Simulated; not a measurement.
C2HNO, SMILES `[C-]#[N+][C]O` (charge 0, multiplicity 3).

Cartesian coordinates (Å):
```xyz
5

C      2.2234    -0.1722    -0.0268
N      1.0288    -0.1494     0.0110
C     -0.2465    -0.1669     0.2369
O     -1.2257    -0.1478    -0.6534
H     -1.7799     0.6362    -0.5408
```
Charge 0, spin multiplicity 3.

Task: Give the natural occupations of the active orbitals, the CASSCF energy and the corrected energy for the program with frozen-core SC-NEVPT2@CASSCF(6e,6o)/cc-pVTZ // PBE0-D3(BJ)/def2-TZVP.

Result: 
| Property | Result |
|---|---|
| natural occupations | 1.95, 1.94, 1.00, 1.00, 0.06, 0.05 |
| CASSCF energy | -205.6218 Ha |
| corrected energy | -206.2148 Ha |
